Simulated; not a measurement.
# Four-centre ligand exchange

Start structure (CH₅BF₂O, closed shell), relaxed at PBE0-D4/def2-TZVP:

| atom | x (Å) | y (Å) | z (Å) |
| --- | --- | --- | --- |
| B1 | -0.4267 | 0.1308 | -1.6099 |
| O2 | 0.4545 | 1.1415 | -1.7233 |
| F3 | -0.0447 | -1.0971 | -1.8957 |
| F4 | -1.6839 | 0.3267 | -1.2308 |
| H5 | 1.0196 | 0.2314 | 1.1773 |
| C6 | 0.3226 | -0.4988 | 1.5890 |
| H7 | 0.0841 | 1.9972 | -1.4944 |
| H8 | 0.5783 | -0.6920 | 2.6303 |
| H9 | 0.3915 | -1.4273 | 1.0223 |
| H10 | -0.6954 | -0.1123 | 1.5351 |

The step: BHOF₂ ([OH][B]([F])[F]) + CH₄ → CH₃BF₂ ([CH3][B]([F])[F]) + H₂O; bonds formed: B1–C6, O2–H5; bonds broken: B1–O2, H5–C6. Basis: def2-TZVPP and def2-QZVPP; cores frozen in the correlated methods. Extrapolation: Hartree–Fock as exp(−7.88 √X), correlation as X^−2.97. Energies below are by CCSD(T) at an estimated basis limit (MP2 extrapolated from triple and quadruple zeta, plus CCSD(T) − MP2 in triple zeta).

(1) What are the electronic barrier and the energy of the step, from the start structure to the end structure? (To be estimated.)

T1 diagnostic: at most 0.012.

## Answers

(1) Computed: Barrier 247.1 kJ/mol; step energy 100.9 kJ/mol (uphill); reverse barrier, their difference, 146.2 kJ/mol. Barrier and step energy count from the start structure, the reverse barrier from the end structure.

The saddle point: One imaginary mode of 1387i cm⁻¹.
```json
{"pair": "B1–C6", "start (Å)": "3.35", "saddle (Å)": "1.79", "end (Å)": "1.56"}
{"pair": "O2–H5", "start (Å)": "3.09", "saddle (Å)": "1.23", "end (Å)": "0.96"}
{"pair": "B1–O2", "start (Å)": "1.35", "saddle (Å)": "1.55", "end (Å)": "2.07"}
{"pair": "H5–C6", "start (Å)": "1.09", "saddle (Å)": "1.40", "end (Å)": "3.41"}
```

Zero-point energy (harmonic, PBE0-D4): ZPE is 184.8 kJ/mol at the start and 178.3 kJ/mol at the saddle, so the barrier goes from 247.1 to 240.5 kJ/mol.

Labels in which every atom is bracketed show which atoms are joined, not bond orders.

For scale, one of the runs: CCSD(T)/def2-TZVPP, 225 basis functions, launched by `dft run in.yaml --threads 4 --pin off --events-out ev --progress --plain --max-ram 9574MiB`. Time: 2.1 min of wall clock on 4 CPU threads of an Arm Neoverse V1; the host was shared. Peak host memory: 4.1 GiB.
